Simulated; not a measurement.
Reaction (formal exchange of groups at a Ge–N bond): `C[SiH2][NH][GeH3]` + `F[SiH2]F` → `F[SiH](F)[GeH3]` + `C[SiH2]N`

Gas-phase electronic energies from the program, PBE0-D4/def2-TZVP geometries. CCSD(T)/CBS is the MP2 limit (def2-TZVPP, def2-QZVPP) plus CCSD(T) − MP2 in def2-TZVPP, frozen cores. This one scheme is used for every species. Functionals use def2-TZVPP. HSE06 is defined as in plane-wave codes. For Ge outer-core shells are correlated without core-valence functions, which leaves a few kJ/mol of doubt a bond. Scalar relativity is left out up to krypton. One conformer a species, not always the lowest.

Problem. Is it downhill or uphill in electronic energy at CCSD(T)/CBS, and by how much? (An estimate is asked.)

Solution. Computed: Uphill: ΔE = +0.08 eV.

Problem. What do these levels give: revPBE-D4, BLYP-D4, B97M-V, CAM-B3LYP-D4, BLYP, r2SCAN0, HSE06, CAM-B3LYP, LC-ωPBE, RPA@PBE/def2-TZVPP, MP2/def2-SVP, MP2/def2-QZVPP? (Best estimate.)

Solution. The program gave: revPBE-D4 -0.09, BLYP-D4 -0.03, B97M-V 0.01, CAM-B3LYP-D4 0.05, BLYP -0.07, r2SCAN0 -0.01, HSE06 -0.08, CAM-B3LYP 0.03, LC-ωPBE -0.02, RPA@PBE/def2-TZVPP 0.17, MP2/def2-SVP 0.26, MP2/def2-QZVPP 0.16 eV.

Largest T1 diagnostic among the species: 0.012.

From BLYP to BHLYP (50 % exact exchange), in def2-TZVPP and without D4, ΔE moves by +0.14 eV. Leaving LDA and LC-ωPBE aside and taking each functional with its dispersion term where it has one, the values, not all of them listed here, spread over 0.22 eV, from PBE-D4 to BHLYP-D4. The D4 term adds +0.03 eV with B3LYP and +0.02 eV with PBE0; it sums over pairs of atoms, weighted by their polarisabilities, and B3LYP, whose exchange is more repulsive, gets the larger term.

B3LYP here is the variant with VWN-RPA as its local correlation; programs differ in this.

Wall-clock times of runs on species here (5 to 13 atoms): BLYP-D4/def2-TZVPP single point (4 runs), 0.45 to 2.4 s each; CCSD(T)/def2-SVP single point (4 runs), 0.3 to 8.5 s each; B97M-V/def2-TZVPP single point (4 runs), 1.9 to 11 s each; PBE0-D4/def2-TZVP vibrational analysis (4 runs), 4.1 s to 2.9 min each. They ran on 2 to 4 threads of Arm Neoverse V2 or Intel Xeon Platinum 8581C (where recorded). Some hosts were shared with other jobs. The program was a development build.
